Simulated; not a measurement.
Reactions of `CBSCC`.

Computed with an electronic-structure code on PBE0-D4/def2-TZVP structures; ΔE is electronic, products minus reactants. CCSD(T)/CBS is the MP2 limit (def2-TZVPP, def2-QZVPP) plus CCSD(T) − MP2 in def2-TZVPP, frozen cores. This one scheme is used for every species. Functionals use def2-TZVPP. Elements past krypton have def2 core potentials. For Br, Ga, Ge, Sn outer-core shells are correlated without core-valence functions, which leaves a few kJ/mol of doubt a bond. Scalar relativity is left out up to krypton. Each species was taken in one conformer, which may not be the lowest. Close contacts that the SMILES don't draw, and that count in the energies: S···B 2.15 Å in `CBCS`; H···Al 1.95 Å in `CB[NH][AlH2]`.

| reaction | CCSD(T)/CBS(def2) (kJ/mol) |
| --- | --- |
| `CBSCC` + `CBCS` → `CBBC` + `CCSCS` | 187 |
| `CBSCC` + `N[CH2][GeH3]` → `C[BH][GeH3]` + `CCSCN` | ? |
| `CBSCC` + `[AlH2][Br]` → `C[CH2][AlH][Br]` + `CBS` | -38 |
| `CBSCC` + silanol → `CB[SiH2]O` + `CCS` | ? |
| `CBSCC` + H–F → `CBSCF` + CH₄ | ? |
| `CBSCC` + `NC[SiH3]` → `CBNC[SiH3]` + `CCS` | -48 |
| `CBSCC` + `[NH2][AlH2]` → `CB[NH][AlH2]` + `CCS` | -16 |
| `CBSCC` + `[OH][GaH][F]` → `C[CH2][Ga]([OH])[F]` + `CBS` | -37 |
| `CBSCC` + `C[SiH](F)[SnH3]` → `CB[SiH](C)F` + `CC[S][SnH3]` | 88 |
| `CBSCC` + `BS[SiH3]` → `BS[SiH2]BC` + `CCS` | 118 |

Problem. Fill in the missing values. (Best estimate.)

Solution. The program gave: `CBSCC` + `N[CH2][GeH3]` → `C[BH][GeH3]` + `CCSCN`: +118.6 kJ/mol; `CBSCC` + silanol → `CB[SiH2]O` + `CCS`: +128.1 kJ/mol; `CBSCC` + H–F → `CBSCF` + CH₄: +47.0 kJ/mol.

Largest T1 diagnostic: 0.015, for `[OH][GaH][F]`.

Wall times of runs on species here (2 to 15 atoms): PBE0-D4/def2-TZVPP single point (27 runs), 0.15 to 6.5 s each; MP2/def2-QZVPP single point (23 runs), 4.3 to 52 s each; PBE0-D4/def2-TZVP relaxation (27 runs), 0.76 s to 3 min each; CCSD(T)/def2-TZVPP single point (27 runs), 0.25 s to 9.5 min each. They ran on 2 to 4 threads of various AMD EPYC, Arm Neoverse and Intel Xeon processors (where recorded). Some hosts were shared, and the program was a development build.
